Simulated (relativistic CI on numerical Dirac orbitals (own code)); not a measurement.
**Fm5+: computed level list**

Computed by Dirac-Coulomb-Breit CI, separate exchange-only KLI orbitals for each configuration, model QED (radiative potential, 1s self-energy scaled to tabulated hydrogen-like ionisation energies), valence Slater integrals scaled by 0.75 (own radial code, finite nucleus).

Configurations in the expansion (outside the closed core [Rn]): 5f9.

The lowest level is 5f9 6H°_15/2, with 59 % of that term; Hund's rules for 5f9 give 6H° with J = 15/2, in agreement.

```tsv
No.	Configuration	Term	J	E (cm⁻¹)	%	Next component (%)
1	5f9	6H°	15/2	0.0	59	30 4I°
2	5f9	4F°	9/2	7426.8	42	21 6F°
3	5f9	4G°	11/2	8332.5	36	33 6F°
4	5f9	6H°	13/2	11597.2	77	18 4I°
5	5f9	4D°	3/2	13473.7	31	23 2P°
6	5f9	6F°	11/2	16030.9	41	31 6H°
7	5f9	6H°	9/2	17544.0	37	26 6F°
8	5f9	6F°	7/2	17721.0	54	23 4F°
9	5f9	6H°	15/2	17890.2	26	25 2K°
10	5f9	6H°	7/2	18548.2	37	32 4G°
11	5f9	4G°	5/2	18883.0	20	18 6H°
12	5f9	4D°	1/2	21729.5	45	43 6F°
13	5f9	6F°	5/2	21762.1	44	24 4D°
14	5f9	4K°	17/2	23471.3	47	25 4L°
15	5f9	4M°	21/2	24600.3	70	27 2N°
16	5f9	4L°	19/2	25103.0	52	25 4M°
17	5f9	4P°	5/2	26697.6	32	24 6P°
18	5f9	4I°	13/2	27364.0	25	23 4H°
19	5f9	6H°	11/2	28561.9	41	24 2H°
20	5f9	6H°	9/2	28581.9	27	21 6F°
21	5f9	6F°	3/2	29290.2	30	29 4P°
22	5f9	4G°	11/2	29406.3	37	25 4I°
23	5f9	4D°	7/2	29615.8	32	28 6P°
24	5f9	4F°	9/2	31535.1	36	18 6F°
25	5f9	2K°	15/2	31904.5	26	25 4K°
26	5f9	2H°	9/2	32839.8	27	25 4I°
27	5f9	4F°	3/2	33780.1	47	26 2D°
28	5f9	4G°	7/2	34130.3	35	17 4H°
29	5f9	4F°	5/2	34884.9	34	29 4G°
30	5f9	4I°	15/2	35279.3	32	24 4M°
```

Energies count from the lowest computed level; ° marks odd parity.

The mean weight of the leading LS term, summed over parents, in these 30 levels is 39 %, and that of the leading jj configuration (from the same eigenvectors) 71 %, so jj coupling describes them better and the LS labels are nominal.

One configuration and one scale for all Slater integrals: terms of lower spin can come out thousands of cm⁻¹ low, and their order can be wrong.

LS names give the leading component of a level, which can be under half, so a name can repeat, a term be missing and a line seem to break the LS rules.

Timing: the run behind this took 0.32 s (wall time) on one thread (processor not recorded).
